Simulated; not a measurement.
Computed with an electronic-structure code on PBE0-D4/def2-TZVP structures; ΔE is electronic, products minus reactants. CBS: MP2 limit from def2 TZ/QZ plus the TZ coupled-cluster correction, frozen cores. Elements past krypton have def2 core potentials. For Te outer-core shells are correlated without core-valence functions, which leaves a few kJ/mol of doubt a bond. One conformer a species, not always the lowest.

Reaction (redistribution): `F[SiH2][TeH]` + `SS[SiH]1CO1` → `F[SiH2]SS` + `[TeH][SiH]1CO1`

| species | CCSD(T)/CBS(def2) energy (Eh) |
| --- | --- |
| `F[SiH2][TeH]` | -658.47489 |
| `SS[SiH]1CO1` | -1200.26782 |
| `F[SiH2]SS` | -1186.31147 |
| `[TeH][SiH]1CO1` | -672.43232 |

Work out ΔE.

ΔE = (-1186.31147) + (-672.43232) − (-658.47489) − (-1200.26782) = -0.00108 Eh = -0.7 kcal/mol.

Largest T1 diagnostic among the species: 0.014.

In def2-TZVPP, CCSD(T) changes the Hartree–Fock value by −1.0 kcal/mol (the triples alone add −0.2 kcal/mol) and MP2 changes it by −1.4 kcal/mol.

Wall times of runs on species here: PBE0-D4/def2-TZVP vibrational analysis (3 runs), 55 s to 2.8 min each. They ran on 2 to 4 threads of Arm Neoverse V2 or Intel Xeon Platinum 8488C (where recorded). Some shared hosts; development build.
